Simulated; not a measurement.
The gradient vanishes at this geometry of Cl3GeH (charge +1), reached from a start meant as [GeHCl3]+.

```xyz
5

Ge     0.7420    -0.1091    -0.6651
Cl     0.6066     1.7383    -1.6985
Cl    -0.2694     0.6093     1.5876
Cl    -0.5692    -1.6599    -1.2961
H     -0.5098    -0.5787     2.0721
```
Charge +1, spin multiplicity 2.

Task: Is this stationary point a minimum or a saddle point for PBE-D3(BJ)/def2-TZVP, unrestricted? Give the evidence from the Hessian.

Result: Minimum. Vibrational wavenumbers (cm⁻¹): 70, 92, 112, 130, 193, 397, 443, 519, 2770. The finite-difference Hessian keeps the D3 coordination weights fixed. The intended structure (bonds Ge1–Cl2, Ge1–Cl3, Ge1–Cl4, Ge1–H5) lies 18.0 kcal/mol higher at this level. At this point <S²> = 0.75.
